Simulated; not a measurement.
W3+, 71 electrons, occupied as [Xe] 4f14 5d3.

All-electron calculation, Dirac Kohn-Sham, LDA (Slater exchange, Perdew-Zunger correlation), spin-unpolarised, spherical densities, finite nucleus; open shells fill j = l - 1/2 first; Fermi nuclear charge, rms radius 5.3658 fm. Program: a radial shooting solver on a logarithmic mesh with Libxc functionals.

Energy parts (hartree):
| part | energy |
|---|---|
| total | -16152.0823 |
| kinetic | 18184.5079 |
| electron-nucleus | -40271.6083 |
| Hartree | 6249.7258 |
| exchange-correlation | -314.7077 |

Orbitals (lengths in bohr, moments of r in powers of bohr; r(max) is where P^2 peaks):
| orbital | occ. | eigenvalue (hartree) | <1/r> | <r^4> | r(max) |
|---|---|---|---|---|---|
| 1s1/2 | 2 | -2548.286 | 86.97 | 5.836e-07 | 0.01147 |
| 2s1/2 | 2 | -440.4822 | 21.17 | 0.00008729 | 0.06592 |
| 2p1/2 | 2 | -421.5130 | 21.15 | 0.00005251 | 0.04897 |
| 2p3/2 | 4 | -371.8577 | 17.77 | 0.00007648 | 0.05581 |
| 3s1/2 | 2 | -102.2352 | 7.767 | 0.003230 | 0.1857 |
| 3p1/2 | 2 | -93.74257 | 7.688 | 0.002847 | 0.1738 |
| 3p3/2 | 4 | -83.00831 | 6.813 | 0.003761 | 0.1879 |
| 3d3/2 | 4 | -68.61505 | 6.709 | 0.002552 | 0.1470 |
| 3d5/2 | 6 | -66.27839 | 6.503 | 0.002778 | 0.1509 |
| 4s1/2 | 2 | -21.90282 | 3.268 | 0.07603 | 0.4212 |
| 4p1/2 | 2 | -18.37728 | 3.160 | 0.08298 | 0.4208 |
| 4p3/2 | 4 | -15.88091 | 2.853 | 0.1100 | 0.4506 |
| 4d3/2 | 4 | -10.06892 | 2.639 | 0.1415 | 0.4471 |
| 4d5/2 | 6 | -9.60884 | 2.565 | 0.1547 | 0.4565 |
| 4f5/2 | 6 | -2.32842 | 2.103 | 0.4832 | 0.4253 |
| 4f7/2 | 8 | -2.24593 | 2.072 | 0.5194 | 0.4304 |
| 5s1/2 | 2 | -3.95678 | 1.269 | 2.380 | 0.9622 |
| 5p1/2 | 2 | -2.90326 | 1.142 | 3.625 | 1.031 |
| 5p3/2 | 4 | -2.53306 | 1.036 | 5.033 | 1.115 |
| 5d3/2 | 3 | -1.16719 | 0.7421 | 20.30 | 1.420 |
| 5d5/2 | 0 | -1.13201 | 0.7208 | 22.43 | 1.459 |
| 5f5/2 | 0 | -0.36038 | 0.2814 | 691.1 | 3.658 |
| 5f7/2 | 0 | -0.35963 | 0.2805 | 699.4 | 3.672 |
| 6s1/2 | 0 | -1.04758 | 0.4951 | 79.42 | 2.363 |
| 6p1/2 | 0 | -0.80639 | 0.4287 | 141.6 | 2.713 |
| 6p3/2 | 0 | -0.74970 | 0.4021 | 180.3 | 2.906 |
| 6d3/2 | 0 | -0.44514 | 0.2951 | 714.9 | 4.126 |
| 6d5/2 | 0 | -0.43825 | 0.2908 | 760.1 | 4.201 |

The highest occupied level is 5d3/2 at -31.761 eV. For comparison, the ionisation energy in NIST's Atomic Spectra Database is 38.2 eV (semi-empirical). In exact Kohn-Sham theory the highest level is minus the ionisation energy, but local and semilocal functionals leave it too shallow, through self-interaction and a potential that decays too fast; potentials with the right tail come closer. The density falls to 0.001 e/bohr^3 at r = 3.40 bohr. The electron density at the nucleus is 1.418e+06 e/bohr^3.

Beside tabulated values, note that spin-unpolarised runs miss the spin-polarisation part of the exchange energy of open shells.

Cost: the run behind this took 0.25 s of wall time on one thread (processor not recorded).
